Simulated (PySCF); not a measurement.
H3Si2, charge +1, singlet, at a GFN2-xTB geometry (a state made from the parent by changing its charge), with bond 3-1 at 2.0 times its length; B3LYP/STO-3G (PySCF).

Here is a job for PySCF.
```python
from pyscf import gto, scf, dft

mol = gto.M(
    atom='''
Si    1.089738   -0.570993    0.155439
Si   -0.960089    0.456843   -0.110172
H     2.888131    1.455523   -1.119232
H    -1.796569    1.600186   -0.547757
H    -2.007452   -0.444354    0.395925
''',
    basis='sto-3g',
    charge=1,
    spin=0,
    verbose=4,
)

mf = dft.RKS(mol)
mf.xc = 'b3lyp'
mf.init_guess = '1e'
mf = mf.newton()
mf.kernel()
mf.analyze()
```

What the program printed (banner, timings and long lists left out):

```
PySCF version 2.14.0

[INPUT] verbose = 4
[INPUT] num. atoms = 5
[INPUT] num. electrons = 30
[INPUT] charge = 1
[INPUT] spin (= nelec alpha-beta = 2S) = 0
[INPUT] symmetry False subgroup None
[INPUT] Mole.unit = angstrom
[INPUT] Symbol           X                Y                Z      unit          X                Y                Z       unit  Magmom
[INPUT]  1 Si     1.089738000000  -0.570993000000   0.155439000000 AA    2.059306367531  -1.079020389044   0.293737139076 Bohr   0.0
[INPUT]  2 Si    -0.960089000000   0.456843000000  -0.110172000000 AA   -1.814305265208   0.863308151925  -0.208194906596 Bohr   0.0
[INPUT]  3 H      2.888131000000   1.455523000000  -1.119232000000 AA    5.457776601866   2.750539838005  -2.115041949849 Bohr   0.0
[INPUT]  4 H     -1.796569000000   1.600186000000  -0.547757000000 AA   -3.395023373884   3.023913288363  -1.035110712813 Bohr   0.0
[INPUT]  5 H     -2.007452000000  -0.444354000000   0.395925000000 AA   -3.793534488210  -0.839707362355   0.748189815868 Bohr   0.0

nuclear repulsion = 64.0814916096557
number of shells = 13
number of NR pGTOs = 63
number of NR cGTOs = 21
basis = sto-3g
ecp = {}

******** <class 'pyscf.soscf.newton_ah.SecondOrderRKS'> ********
method = SecondOrderRKS
initial guess = 1e
damping factor = 0
level_shift factor = 0
DIIS = <class 'pyscf.scf.diis.CDIIS'>
diis_start_cycle = 1
diis_space = 8
diis_damp = 0
SCF conv_tol = 1e-09
SCF conv_tol_grad = None
SCF max_cycles = 50
direct_scf = True
direct_scf_tol = 1e-13
XC library pyscf.dft.libxc version 7.1.2
    S. Lehtola, C. Steigemann, M. J. T. Oliveira, and M. A. L. Marques,  SoftwareX 7, 1–5 (2018)
XC functionals = b3lyp
    P. J. Stephens, F. J. Devlin, C. F. Chabalowski, and M. J. Frisch,  J. Phys. Chem. 98, 11623 (1994)
radial grids:
    Treutler-Ahlrichs [JCP 102, 346 (1995); DOI:10.1063/1.469408] (M4) radial grids

becke partition: Becke, JCP 88, 2547 (1988); DOI:10.1063/1.454033
pruning grids: <function nwchem_prune>
grids dens level: 3
symmetrized grids: False
atomic radii adjust function: <function treutler_atomic_radii_adjust>
small_rho_cutoff = 0
******** <class 'pyscf.dft.rks.RKS'> Newton solver flags ********
SCF tol = 1e-09
conv_tol_grad = None
max. SCF cycles = 50
direct_scf = True
direct_scf_tol = 1e-13
max_cycle_inner = 12
max_stepsize = 0.05
ah_start_tol = 1e+09
ah_level_shift = 0
ah_conv_tol = 1e-12
ah_lindep = 1e-14
ah_start_cycle = 1
ah_max_cycle = 40
ah_grad_trust_region = 2.5
kf_interval = 4
kf_trust_region = 5
canonicalization = True
Set conv_tol_grad to 3.16228e-05
Initial guess from hcore.
  HOMO = -10.7254387488018  LUMO = -10.4700581688172  gap/eV = 6.94926
tot grids = 67784
  HOMO = -0.158635399066804  LUMO = -0.12354620170977  gap/eV = 0.95483
Initial guess E= -568.125770374413  |g|= 2.27102
macro= 0  E= -570.107848445833  delta_E= -1.98208  |g|= 1.70704  2 KF 14 JK
macro= 1  E= -572.214823455973  delta_E= -2.10698  |g|= 1.24173  3 KF 15 JK
macro= 2  E= -572.813227688384  delta_E= -0.598404  |g|= 0.961645  2 KF 14 JK
macro= 3  E= -573.289360433593  delta_E= -0.476133  |g|= 0.478859  3 KF 16 JK
macro= 4  E= -573.506376548943  delta_E= -0.217016  |g|= 0.216451  3 KF 18 JK
macro= 5  E= -573.536892285039  delta_E= -0.0305157  |g|= 0.17417  2 KF 6 JK
macro= 6  E= -573.533764245364  delta_E= 0.00312804  |g|= 0.0619124  2 KF 8 JK
macro= 7  E= -573.548065208862  delta_E= -0.014301  |g|= 0.0240958  3 KF 9 JK
macro= 8  E= -573.548171006548  delta_E= -0.000105798  |g|= 0.000113368  3 KF 13 JK
macro= 9  E= -573.548171006654  delta_E= -1.05729e-10  |g|= 1.30999e-05  1 KF 3 JK
Canonicalize SCF orbitals
macro X = 10  E=-573.548171006654  |g|= 1.30999e-05  total 25 KF 127 JK
converged SCF energy = -573.548171006654
**** SCF Summaries ****
Total Energy =                        -573.548171006654115
Nuclear Repulsion Energy =              64.081491609655714
One-electron Energy =                 -918.274715902694993
Two-electron Energy =                  280.645053286385121
Two-electron Coulomb Energy =          323.194757663840676
DFT Exchange-Correlation Energy =      -42.549704377455569
HOMO-LUMO gap [eV] =                     0.954825694414227
**** MO energy ****
MO #1   energy= -65.603604956345   occ= 2
MO #2   energy= -65.5991232671663  occ= 2
MO #3   energy= -5.33929999266827  occ= 2
MO #4   energy= -5.33162331180606  occ= 2
MO #5   energy= -3.64303138211427  occ= 2
MO #6   energy= -3.63571325598629  occ= 2
MO #7   energy= -3.63499117475383  occ= 2
MO #8   energy= -3.63268319042605  occ= 2
MO #9   energy= -3.6305549917989   occ= 2
MO #10  energy= -3.62842820468732  occ= 2
MO #11  energy= -0.732469639766148 occ= 2
MO #12  energy= -0.620185459973801 occ= 2
MO #13  energy= -0.507585191690972 occ= 2
MO #14  energy= -0.422048386921949 occ= 2
MO #15  energy= -0.321426650761092 occ= 2
MO #16  energy= -0.285727038810049 occ= 0
MO #17  energy= -0.218704216227748 occ= 0
MO #18  energy= -0.179685138400252 occ= 0
MO #19  energy= -0.0948111674030342 occ= 0
MO #20  energy= 0.111407075738688  occ= 0
MO #21  energy= 0.192787416752018  occ= 0
 ** Mulliken pop on meta-lowdin orthogonal AOs  **
 ** Mulliken pop  **
pop of  0 Si 1s           2.00000
pop of  0 Si 2s           1.99986
pop of  0 Si 3s           1.93729
pop of  0 Si 2px          1.99829
pop of  0 Si 2py          1.99861
pop of  0 Si 2pz          1.99901
pop of  0 Si 3px          0.61236
pop of  0 Si 3py          0.26157
pop of  0 Si 3pz          0.62469
pop of  1 Si 1s           2.00000
pop of  1 Si 2s           1.99954
pop of  1 Si 3s           1.38534
pop of  1 Si 2px          1.99785
pop of  1 Si 2py          1.99807
pop of  1 Si 2pz          1.99869
pop of  1 Si 3px          0.94153
pop of  1 Si 3py          0.77325
pop of  1 Si 3pz          0.40697
pop of  2 H 1s            0.97697
pop of  3 H 1s            1.02584
pop of  4 H 1s            1.06428
 ** Mulliken atomic charges  **
charge of    0Si =      0.56833
charge of    1Si =      0.49876
charge of    2H =      0.02303
charge of    3H =     -0.02584
charge of    4H =     -0.06428

WARN: System has nonzero charge 1; the dipole moment is origin-dependent.
Location of origin: [0. 0. 0.]

Dipole moment(X, Y, Z, Debye):  0.85326,  0.18079, -0.25629
```
